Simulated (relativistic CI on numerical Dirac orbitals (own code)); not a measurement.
Energy levels of Bh LVII

These numbers are calculated, not measured: Dirac-Coulomb-Breit CI, KLI orbitals optimised for each configuration, model QED (radiative potential, 1s self-energy scaled to tabulated hydrogen-like ionisation energies), unscaled Slater integrals (own radial code, finite nucleus).

CI space (outside the closed core [Ar] 3d10 4p6 4d10): 4s2 4f5, 4s2 4f4 5s, 4s2 4f4 5p, 4s2 4f3 5s2, 4s 4f6, 4s2 4f3 5s 5p, 4s2 4f3 5p2, 4s2 4f4 6s. Levels of other configurations are missing.

The lowest level is 4s2 4f5 4G°_5/2, with 34 % of that term; Hund's rules for 4s2 4f5 give 6H° with J = 5/2, of which the calculation keeps J, while another term leads.

```tsv
No.	Configuration	Term	J	E (cm⁻¹)	%	Landé g	Lifetime (s)
1	4s2 4f5	4G°	5/2	0	34	0.768	
2	4s2 4f5	4G°	7/2	226264	39	0.980	2.32e-06
3	4s2 4f5	6H°	5/2	240787	31	0.906	2.69e-06
4	4s2 4f5	4F°	3/2	249160	39	0.828	4.44e-06
5	4s2 4f5	4D°	1/2	269597	36	-0.018	2.40e-03
6	4s2 4f5	2L°	15/2	272796	30	0.985	
7	4s2 4f5	2H°	9/2	285551	24	0.998	2.37e-04
8	4s2 4f5	2I°	11/2	298905	20	0.992	2.83e-02
9	4s2 4f5	2K°	13/2	305390	23	0.984	3.40e-03
10	4s2 4f5	2G°	7/2	325711	20	1.048	3.93e-05
11	4s2 4f5	2H°	9/2	352390	18	1.054	1.66e-04
12	4s2 4f5	2D°	5/2	372181	19	1.214	1.93e-05
13	4s2 4f5	2H°	11/2	384619	24	1.080	2.84e-04
14	4s2 4f5	4P°	3/2	395794	26	1.457	1.07e-04
15	4s2 4f5	6H°	9/2	486949	39	1.040	1.25e-06
16	4s2 4f5	6F°	5/2	499602	34	0.917	1.16e-06
17	4s2 4f5	4D°	7/2	502271	27	1.231	2.58e-05
18	4s2 4f5	4M°	15/2	505639	36	1.048	2.62e-06
19	4s2 4f5	6F°	7/2	512107	22	1.062	1.55e-06
20	4s2 4f5	4F°	3/2	512664	45	0.773	1.77e-06
21	4s2 4f5	6H°	11/2	513211	40	1.043	2.47e-06
22	4s2 4f5	2P°	1/2	516868	48	0.176	1.71e-06
23	4s2 4f5	4L°	13/2	520777	31	1.043	2.89e-06
24	4s2 4f5	4M°	17/2	522676	52	1.015	3.65e-06
25	4s2 4f5	4F°	5/2	541301	18	1.158	1.88e-06
26	4s2 4f5	4G°	7/2	546959	37	0.976	3.37e-06
27	4s2 4f5	6F°	9/2	551987	25	1.069	3.22e-06
28	4s2 4f5	2N°	21/2	556119	46	1.024	
29	4s2 4f5	4L°	15/2	556707	47	1.001	5.60e-06
30	4s2 4f5	2N°	19/2	557068	38	1.022	1.88e-03
31	4s2 4f5	4H°	9/2	563106	34	1.041	4.41e-06
32	4s2 4f5	4P°	3/2	563773	38	1.585	3.79e-06
33	4s2 4f5	2M°	17/2	565049	52	0.994	1.87e-03
34	4s2 4f5	2H°	11/2	568811	25	1.005	7.35e-06
35	4s2 4f5	4K°	13/2	569089	32	0.998	5.04e-06
36	4s2 4f5	2K°	13/2	576126	33	1.011	7.43e-06
37	4s2 4f5	4I°	9/2	588049	23	1.043	2.89e-06
38	4s2 4f5	6F°	11/2	589016	26	1.122	3.13e-06
39	4s2 4f5	4G°	5/2	593890	37	0.851	5.68e-06
40	4s2 4f5	2K°	15/2	603635	41	1.061	1.20e-05
41	4s2 4f5	2F°	7/2	609528	25	1.131	4.26e-06
42	4s2 4f5	4G°	5/2	617056	42	1.065	2.04e-06
43	4s2 4f5	2H°	11/2	618691	35	0.982	4.56e-06
44	4s2 4f5	4H°	7/2	627756	34	0.878	7.55e-06
45	4s2 4f5	2D°	3/2	628087	29	1.235	4.05e-06
```

Energies count from the lowest computed level; ° marks odd parity; lifetimes are radiative, by E1, M1, E2, M2 decay to levels of this space only; some are left blank where a channel outside the calculation adds to the decay or the decay crosses a small, uncertain gap.

The mean weight of the leading LS term, summed over parents, in these 45 levels is 33 %, and that of the leading jj configuration (from the same eigenvectors) 95 %, so jj coupling describes them better and the LS labels are nominal.

At this charge energies of transitions that change n are usually good to better than 1 %, and those within a shell (Δn = 0) to a few per cent.

LS names give the leading component of a level, which can be under half, so a name can repeat, a term be missing and a line seem to break the LS rules.

Timing: the calculation behind this took 1 s on one thread (processor not recorded).
